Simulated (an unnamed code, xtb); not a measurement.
**C3H7AlN2: which of two structures lies lower**

Structure X: a singlet given by its coordinates. Structure Y: a singlet given by its coordinates. Both are isolated molecules in the gas phase, relaxed with r2SCAN-D4/def2-SVP.

X (Å):

```xyz
13

C    -1.2601    0.2608    1.5963
C    -0.4246    1.3972    1.3184
C    -0.5773   -0.0649   -1.6774
Al    0.4979    0.9716   -0.4234
N    -1.8724   -0.7295    1.7010
N     0.2025   -0.9774   -0.7266
H     0.3006    1.5516    2.1354
H    -1.0339    2.3132    1.2316
H     1.9469    1.5297   -0.7411
H    -1.6573   -0.2388   -1.5861
H    -0.2489   -0.2271   -2.7123
H     0.8132   -1.6541   -1.1830
H    -0.4104   -1.4631   -0.0632
```

Close contacts (Å): C1–C2 1.44, C1–N5 1.17, C2–Al4 2.02, C3–Al4 1.95, C3–N6 1.53, Al4–N6 1.99, C2–H7 1.10, C2–H8 1.10, C3–H10 1.10, C3–H11 1.10, Al4–H9 1.58, N6–H12 1.02, N6–H13 1.03.

Y (Å):

```yaml
atoms:
  - { symbol: C, position_ang: [0.9796, 0.8724, 1.2915] }
  - { symbol: C, position_ang: [-0.0499, -2.3411, 0.9232] }
  - { symbol: C, position_ang: [0.6038, -0.6736, -1.8004] }
  - { symbol: Al, position_ang: [0.5716, -0.6498, 0.1492] }
  - { symbol: N, position_ang: [-0.4165, -3.3569, 1.3665] }
  - { symbol: N, position_ang: [1.9199, -1.2129, -1.2232] }
  - { symbol: H, position_ang: [1.5005, 1.6784, 0.7476] }
  - { symbol: H, position_ang: [0.0625, 1.3158, 1.7160] }
  - { symbol: H, position_ang: [1.6135, 0.5831, 2.1467] }
  - { symbol: H, position_ang: [0.7986, 0.2395, -2.3786] }
  - { symbol: H, position_ang: [0.1141, -1.4244, -2.4335] }
  - { symbol: H, position_ang: [2.7542, -0.7062, -1.5189] }
  - { symbol: H, position_ang: [2.0658, -2.2065, -1.4048] }
```

Close contacts (Å): C1–Al4 1.95, C2–Al4 1.96, C2–N5 1.17, C3–Al4 1.95, C3–N6 1.54, Al4–N6 2.00, C1–H7 1.10, C1–H8 1.10, C1–H9 1.10, C3–H10 1.10, C3–H11 1.10, N6–H12 1.02, N6–H13 1.02.

Task: Estimate E(Y) − E(X) at the level CCSD(T)/def2-SVP + ΔMP2/def2-TZVPP.

Result: Calculated at CCSD(T)/def2-SVP + ΔMP2/def2-TZVPP: E(Y) − E(X) = −16.3 kcal/mol, so structure Y lies lower.

The same difference at several levels:

| level | geometry | E(Y) − E(X) (kcal/mol) | departure from the last row (kcal/mol) | job, with rough time for the two |
| --- | --- | --- | --- | --- |
| GFN2-xTB | GFN2-xTB | +14.7 | +30.9 | optimisation |
| HF/STO-3G | GFN2-xTB | −26.7 | −10.4 | single point, 2.5 s |
| r2SCAN-D4/def2-SVP//GFN2-xTB | GFN2-xTB | −14.1 | +2.2 | single point, 14 s |
| r2SCAN-D4/def2-SVP | r2SCAN-D4/def2-SVP | −12.2 | +4.1 | optimisation, 3 min |
| HF/def2-SVP | r2SCAN-D4/def2-SVP | −17.0 | −0.8 | part of the CCSD(T) run |
| MP2/def2-SVP | r2SCAN-D4/def2-SVP | −14.8 | +1.5 | part of the CCSD(T) run |
| CCSD(T)/def2-SVP | r2SCAN-D4/def2-SVP | −14.8 | +1.5 | single point |
| CCSD(T)/def2-SVP + ΔMP2/def2-TZVPP | r2SCAN-D4/def2-SVP | −16.3 |  | single point, 2.2 min |

GFN2-xTB puts the two in the other order. The largest departure from CCSD(T)/def2-SVP + ΔMP2/def2-TZVPP is that of GFN2-xTB, 30.9 kcal/mol. The last row adds to CCSD(T) the change of the MP2 difference between the two basis sets, here −1.5 kcal/mol.

With thermal terms from frequencies at re-optimised GFN2-xTB minima (ideal gas, soft modes damped towards free rotors, one conformer each, 298.15 K, 1 atm): the zero-point term adds +1.1 kcal/mol; ΔH is −14.6 and ΔG −16.2 kcal/mol.

The correlated steps freeze 10 core orbitals. Codes used: unnamed code, xtb 6.7.1; the last row on 2 threads of Intel(R) Xeon(R) Processor @ 2.50GHz (Skylake/Cascade Lake) on a shared host.
